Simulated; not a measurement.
Values are calculated unless marked as measured or tabulated.
Species: Fr3+. Configuration: [Hg] 6p3.5 7s0.5 (fractional occupations, a model configuration). Code: a radial shooting solver on a logarithmic mesh with Libxc functionals. Model: scalar-relativistic Kohn-Sham, LDA (Slater exchange, Perdew-Zunger correlation), spin-polarised, spherical densities, finite nucleus; open shells are filled with parallel spins first (spin-orbit coupling, left out, can overturn this in heavy ions); Fermi nuclear charge, rms radius 5.6951 fm.

X-ray form factor f0, the Fourier transform of the density (f0(0) = 84):

| sin(theta)/lambda (1/angstrom) | f0 (electrons) |
|---|---|
| 0.05 | 83.029 |
| 0.1 | 80.434 |
| 0.15 | 76.882 |
| 0.2 | 72.955 |
| 0.25 | 69.000 |
| 0.3 | 65.197 |
| 0.4 | 58.301 |
| 0.5 | 52.352 |
| 0.6 | 47.225 |
| 0.8 | 39.039 |
| 1 | 32.847 |
| 1.25 | 26.764 |
| 1.5 | 22.058 |
| 2 | 16.291 |

Time and hardware: the run behind this needed 0.28 s (wall time) on one thread (processor not recorded).
